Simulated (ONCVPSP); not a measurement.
Np ONCV: all-electron and pseudo phase curves

- Element: neptunium
- Generator: ONCVPSP 4.0.1
- Type: optimised norm-conserving Vanderbilt (ONCV)
- Functional: PBE
- Relativity: non-relativistic
- Frozen core: [Xe] 4f14 5d10
- Valence charge: 15
- Reference configuration: 5f4 6s2 6p6 6d1 7s2
- Partial waves: 6s+7s: rc 2.50 bohr, ncon 4, nbas 8, qcut 5.4 1/bohr, 2 projectors; 6p: rc 2.65 bohr, ncon 4, nbas 7, qcut 5 1/bohr, 2 projectors, debl 0.6 Ha; 6d: rc 4.00 bohr, ncon 5, nbas 10, qcut 4 1/bohr, 1 projector; 5f: rc 1.20 bohr, ncon 4, nbas 7, qcut 10.7 1/bohr, 2 projectors, debl 2.8 Ha
- Local potential: polynomial inside 0.85 bohr (lpopt 3, dvloc0 6 Ha)
- Core correction: polynomial model core, fcfact 0.5

In the p channel the program set the typed energies aside and used -0.839, 0.250 Ha.

The phase is arctan(r·R′/R) of the radial function R(r), unwrapped; energies in Ha, scanned from -3 to 5 Ha. A pole is an energy at which the radial function vanishes at the test radius. The pseudo phase is shifted by a multiple of π to meet the all-electron one at the reference energy, and phase errors are pseudo minus all-electron; the curves can meet again beyond the range given. Levels narrower than the energy grid can be missing from the lists of poles. Where the grid stepped over a known ghost or core level, its pole and its step of π were put in at the level’s energy.

Question: For each channel, where are the poles, and over which energies does the pseudopotential scatter like the atom?

Answer:

```json
{"channel": "s", "radius (bohr)": "2.54", "reference energy (Ha)": "-0.13", "poles, all-electron": "-1.10, 3.34", "poles, pseudo": "-1.10, 2.96, 4.09", "unbroken range about the reference energy with phases within 0.05 rad": "below 3.1", "phase error 1 Ha above the reference energy (rad)": "-0.006"}
{"channel": "p", "radius (bohr)": "2.69", "reference energy (Ha)": "-0.84", "poles, all-electron": "-0.55, 3.30", "poles, pseudo": "-0.55, 3.20", "unbroken range about the reference energy with phases within 0.05 rad": "below 4.2", "phase error 1 Ha above the reference energy (rad)": "-0.000"}
{"channel": "d", "radius (bohr)": "4.07", "reference energy (Ha)": "-0.14", "poles, all-electron": "-0.03, 1.38, 3.63", "poles, pseudo": "-2.28, -0.03, 1.37, 3.45", "unbroken range about the reference energy with phases within 0.05 rad": "-2.3 to 2.1", "phase error 1 Ha above the reference energy (rad)": "+0.001"}
{"channel": "f", "radius (bohr)": "1.22", "reference energy (Ha)": "-0.41", "poles, all-electron": "2.60", "poles, pseudo": "2.60", "unbroken range about the reference energy with phases within 0.05 rad": "the whole range", "phase error 1 Ha above the reference energy (rad)": "+0.000"}
```

Note: ghosts flagged at negative energy: s at -420.7 eV, p at -145.1 eV, d at -62.1 eV; GHOST(+) flagged for s at 96.8 eV. A true bound ghost makes a file unfit for plane-wave use.

Phases in the f channel:

```json
{"E (Ha)": "-2.98", "all-electron": "0.786", "pseudo": "0.786"}
{"E (Ha)": "-2.76", "all-electron": "0.701", "pseudo": "0.701"}
{"E (Ha)": "-2.54", "all-electron": "0.596", "pseudo": "0.596"}
{"E (Ha)": "-2.32", "all-electron": "0.467", "pseudo": "0.467"}
{"E (Ha)": "-2.10", "all-electron": "0.307", "pseudo": "0.307"}
{"E (Ha)": "-1.88", "all-electron": "0.118", "pseudo": "0.118"}
{"E (Ha)": "-1.66", "all-electron": "-0.094", "pseudo": "-0.094"}
{"E (Ha)": "-1.44", "all-electron": "-0.313", "pseudo": "-0.313"}
{"E (Ha)": "-1.22", "all-electron": "-0.520", "pseudo": "-0.520"}
{"E (Ha)": "-1.00", "all-electron": "-0.702", "pseudo": "-0.702"}
{"E (Ha)": "-0.78", "all-electron": "-0.853", "pseudo": "-0.853"}
{"E (Ha)": "-0.56", "all-electron": "-0.975", "pseudo": "-0.975"}
{"E (Ha)": "-0.34", "all-electron": "-1.075", "pseudo": "-1.075"}
{"E (Ha)": "-0.12", "all-electron": "-1.156", "pseudo": "-1.156"}
{"E (Ha)": "0.10", "all-electron": "-1.222", "pseudo": "-1.222"}
{"E (Ha)": "0.32", "all-electron": "-1.278", "pseudo": "-1.278"}
{"E (Ha)": "0.54", "all-electron": "-1.325", "pseudo": "-1.325"}
{"E (Ha)": "0.76", "all-electron": "-1.365", "pseudo": "-1.365"}
{"E (Ha)": "0.98", "all-electron": "-1.400", "pseudo": "-1.400"}
{"E (Ha)": "1.20", "all-electron": "-1.431", "pseudo": "-1.431"}
{"E (Ha)": "1.42", "all-electron": "-1.459", "pseudo": "-1.459"}
{"E (Ha)": "1.64", "all-electron": "-1.483", "pseudo": "-1.483"}
{"E (Ha)": "1.86", "all-electron": "-1.506", "pseudo": "-1.506"}
{"E (Ha)": "2.08", "all-electron": "-1.527", "pseudo": "-1.527"}
{"E (Ha)": "2.30", "all-electron": "-1.546", "pseudo": "-1.546"}
{"E (Ha)": "2.52", "all-electron": "-1.564", "pseudo": "-1.564"}
{"E (Ha)": "2.74", "all-electron": "-1.581", "pseudo": "-1.581"}
{"E (Ha)": "2.96", "all-electron": "-1.598", "pseudo": "-1.598"}
{"E (Ha)": "3.18", "all-electron": "-1.614", "pseudo": "-1.614"}
{"E (Ha)": "3.40", "all-electron": "-1.629", "pseudo": "-1.629"}
{"E (Ha)": "3.62", "all-electron": "-1.645", "pseudo": "-1.644"}
{"E (Ha)": "3.84", "all-electron": "-1.660", "pseudo": "-1.660"}
{"E (Ha)": "4.06", "all-electron": "-1.675", "pseudo": "-1.675"}
{"E (Ha)": "4.28", "all-electron": "-1.690", "pseudo": "-1.690"}
{"E (Ha)": "4.50", "all-electron": "-1.706", "pseudo": "-1.706"}
{"E (Ha)": "4.72", "all-electron": "-1.722", "pseudo": "-1.722"}
{"E (Ha)": "4.94", "all-electron": "-1.739", "pseudo": "-1.739"}
```

The phases are scanned on a grid, which can step over a narrow ghost, so a range of agreement may be shorter than given.

Timing: the ONCVPSP run behind this took 5.1 s (wall time) on one thread (processor not recorded).
